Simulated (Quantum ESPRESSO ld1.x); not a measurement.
Task: The mean radii <r> (bohr) of the occupied orbitals of an atom or ion are listed with their occupations. All-electron calculation, non-relativistic Kohn-Sham, LDA (Slater exchange, VWN5 correlation), spin-unpolarised, spherical densities, point nucleus. Program: ld1.x of Quantum ESPRESSO 7.5.

| orbital | occ. | <r> |
|---|---|---|
| 1s | 2 | 0.01739 |
| 2s | 2 | 0.07190 |
| 2p | 6 | 0.06059 |
| 3s | 2 | 0.1668 |

Name the element and its charge.

Result: Z = 87, francium, charge +75: Fr75+ in [Ne] 3s2. The 1s radius gives Z: for a bare nucleus <r> = 1.5/Z, 0.01724 bohr for Z = 87, and screening makes it slightly larger (0.01739 here). The occupations add up to 12, and the charge is Z minus that.

Time and hardware: the run behind this took 0.99 s on one thread (processor not recorded).
